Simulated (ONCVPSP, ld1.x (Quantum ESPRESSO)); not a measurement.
# Hardness and transferability of assorted potentials

Generated with ld1.x 7.5 (TM, RRKJ, ultrasoft, PAW), atompaw 4.2 or ONCVPSP 4.0.1. The cutoff is in Ry: for ld1.x and atompaw files where the sum of valence levels is converged to 10 mRy in a Bessel basis, for ONCV files where the hardest occupied wave has 1 mHa per electron of residual kinetic energy. The error is the largest all-electron minus pseudo excitation energy over each file’s own four to seven test configurations (ionisations up to +4, promotions, holes and added fractions of an electron), all of which were solved. The labels leave out finer settings (local radius, basis sizes, second energies), which also bear on the numbers. Spin-polarised tests are not counted. The rows are a selection from randomly drawn settings: files with unsolved tests, undetermined cutoffs or missed reference levels are left out.

A true bound ghost makes a file unfit for plane-wave use even where its test errors are small: the radial tests pick states by their node count and pass the ghost by.

| element | potential | cutoff (Ry) | largest error (meV) | bound ghosts |
| --- | --- | --- | --- | --- |
| Ge | ONCV, PBE, scalar-relativistic, rc 1.60/2.40 (sp), local smoothed, core correction yes, reference 4s2 4p2, qcut 4/2.9, projectors 2/2 | 18 | -196 | none |
| Xe | TM, PBE, scalar-relativistic, rc 1.30/1.50/1.15 (spd), local s, core correction yes, reference 5s2 5p6 | 90 | -72 | d, p |
| La | ONCV, PBE, scalar-relativistic, rc 3.00/1.70/3.00/3.25 (spdf), local smoothed, core correction no, reference 5s2 5p6 5d1 6s2, qcut 5.2/4.4/5/3.8, projectors 2/2/2/1 | 66 | +1646 | none |
| At | TM, revPBE, fully relativistic, rc 1.50/1.95/1.00 (spd), local smoothed, core correction yes, reference 5d10 6s1.5 6p5.5 | 100 | +186 | s |

Problem. Fill in the row for V: TM, Wu–Cohen, scalar-relativistic, rc 1.95/0.90/1.70 (spd), local p, core correction yes, reference 3p6 3d3 4s2 4p0.

Solution. cutoff 100 Ry, largest error +28 meV, bound ghosts: s.

Problem. Fill in the row for Fr: ONCV, LDA (Perdew-Wang 92), scalar-relativistic, rc 2.85/3.00/2.75 (spd), local d, core correction yes, reference 6s2 6p6 7s1, qcut 4/4.7/3.4, projectors 2/2/0.

Solution. cutoff 11 Ry, largest error -173 meV, bound ghosts: none.

Problem. Fill in the row for O: TM, revPBE, scalar-relativistic, rc 0.75/1.80/1.90 (spd), local d, core correction no, reference 2s2 2p1.

Solution. cutoff 100 Ry, largest error +2629 meV, bound ghosts: none.

Timing: 7 timed runs behind this needed 2.6 to 8.4 s of wall time each (median 3.1 s), on one thread (processor not recorded).
